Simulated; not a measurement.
Reactions of C4H7FO, SMILES `CC(=CF)CO`.

Calculated with an electronic-structure code (gas phase, PBE0-D4/def2-TZVP geometries, no zero-point term in ΔE). CBS: MP2 limit from def2 TZ/QZ plus the TZ coupled-cluster correction, frozen cores. This one scheme is used for every species. Double bonds are as drawn, so ΔE can hold a change between cis and trans. Functionals use def2-TZVPP. B3LYP here is the variant with VWN-RPA as its local correlation; programs differ in this. For Br outer-core shells are correlated without core-valence functions, which leaves a few kJ/mol of doubt a bond. Scalar relativity is left out up to krypton. One conformer a species, not always the lowest.

| reaction | CCSD(T)/CBS(def2) (kJ/mol) |
| --- | --- |
| `C/C(=C/F)CO` + HBr → `C/C(Br)=C\F` + CH₃OH | ? |
| `C/C(=C/F)CO` + `F[SiH3]` → `OC[SiH2]F` + `C/C=C\F` | -8 |
| `C/C(=C/F)CO` + `CCO` → `CC(O)CO` + `C/C=C\F` | -17 |
| `C/C(=C/F)CO` → `CC/C=C(/O)F` | -27 |

(1) Fill in the missing values. (An estimate is asked.)

Largest T1 diagnostic: 0.011, for `C/C=C\F`.

Results:

(1) The calculation gave: `C/C(=C/F)CO` + HBr → `C/C(Br)=C\F` + CH₃OH: +34.1 kJ/mol.

Wall times of runs on species here (2 to 13 atoms): PBE0-D4/def2-TZVPP single point (10 runs), 0.5 to 3.4 s each; CCSD(T)/def2-TZVPP single point (10 runs), 0.89 s to 6.7 min each. They ran on 2 to 4 threads of various AMD EPYC and Arm Neoverse processors (where recorded). Some hosts were shared, so the times are rough. The program was a development build.
